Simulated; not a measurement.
Problem. All-electron atom: the berkelium ion Bk+ in [Rn] 5f9 7s1 (the NIST ground configuration). Method: Dirac Kohn-Sham, SOGGA, spin-unpolarised, spherical densities, point nucleus; open shells fill j = l - 1/2 first; computed with a radial shooting solver on a logarithmic mesh with Libxc functionals.

Spin-orbit splittings of the eigenvalues, e(l+1/2) - e(l-1/2), with zeta = 2 splitting/(2l+1) and mean radii in bohr:

shell  occ.  splitting (eV)  zeta (eV)  <r> j=l-1/2  <r> j=l+1/2
2p        6            5000       3333      0.04176      0.05271
3p        6            1168      778.8       0.1271       0.1467
3d       10           229.3      91.70       0.1261       0.1318
4p        6           312.8      208.5       0.2909       0.3289
4d       10           56.32      22.53       0.3235       0.3345
4f       14               ?          ?       0.3190       0.3243
5p        6           78.76      52.51       0.6219       0.7025
5d       10           11.69      4.676       0.7747       0.8027
5f        9           1.448     0.4136        1.223        1.274
6p        6           12.12      8.077        1.492        1.763

Estimate the 4f splitting.

Solution. 15.32 eV (zeta = 4.378 eV).

The calculation behind this took 0.22 s of wall time on one thread (processor not recorded).
